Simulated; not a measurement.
[RuCp(C5H4F)]+ (C₁₀H₉FRu⁺) was relaxed with r2SCAN-D4 (def2-SVP) in these states: charge +1 doublet, charge +1 quartet. The geometries follow in no particular order.

In the def2 sets Ru takes a core potential; there is no spin–orbit coupling.

A:

```tsv
atom	x (Å)	y (Å)	z (Å)
Ru1	0.0637	-0.0811	0.1841
C2	-1.7515	-1.2719	-0.2920
C3	-1.9681	0.1054	-0.6334
C4	-1.8881	0.8942	0.5639
C5	-1.5866	0.0119	1.6404
C6	-1.5052	-1.3318	1.1081
H7	-1.7618	-2.1162	-0.9821
H8	-2.1674	0.4886	-1.6357
H9	-2.0219	1.9742	0.6341
H10	-1.4518	0.3020	2.6838
H11	-1.2859	-2.2376	1.6767
C12	2.3065	-0.0586	0.4406
F13	2.9086	-0.5039	1.5131
C14	1.9408	-0.8751	-0.6763
C15	1.2899	0.0059	-1.6023
C16	1.2086	1.3173	-1.0122
C17	1.8091	1.2740	0.2901
H18	2.1984	-1.9246	-0.8184
H19	0.9322	-0.2752	-2.5939
H20	0.7787	2.2051	-1.4783
H21	1.9517	2.0976	0.9896
```

B:

```tsv
atom	x (Å)	y (Å)	z (Å)
Ru1	-0.417	-0.427	-0.315
C2	1.437	-1.097	-1.400
C3	1.976	0.029	-0.678
C4	1.307	1.194	-1.100
C5	0.308	0.809	-2.065
C6	0.453	-0.597	-2.316
H7	1.796	-2.125	-1.335
H8	2.758	-0.027	0.081
H9	1.464	2.204	-0.718
H10	-0.356	1.490	-2.601
H11	-0.087	-1.180	-3.065
C12	-1.929	0.593	1.068
F13	-2.932	1.312	0.620
C14	-1.940	-0.830	1.219
C15	-0.660	-1.175	1.771
C16	0.058	0.050	2.046
C17	-0.714	1.140	1.608
H18	-2.774	-1.498	0.994
H19	-0.343	-2.176	2.068
H20	1.055	0.110	2.485
H21	-0.458	2.200	1.634
```

Problem. Judge from the bond lengths which geometry belongs to which state (an estimate).

Solution. A is the charge +1 doublet (Ru1–C16 2.167 Å, Ru1–C17 2.212 Å, Ru1–C4 2.215 Å); B is the charge +1 quartet (Ru1–C16 2.455 Å, Ru1–C17 2.499 Å, Ru1–C4 2.493 Å).

At PBE0-D4/def2-TZVP a doublet lies 1.96 eV below the charge +1 quartet.

Time and hardware: of two timed runs behind this (r2SCAN-D4/def2-SVP relaxation; inputs of 21 atoms), the shorter took 85 s of wall time and the longer 3 min, on 4 threads of Intel Xeon Platinum 8488C. Launch command: `dft run in.yaml --threads 4 --pin off --events-out ev --progress --plain --max-ram 6963MiB`. The hosts were shared, and the program was a development build.
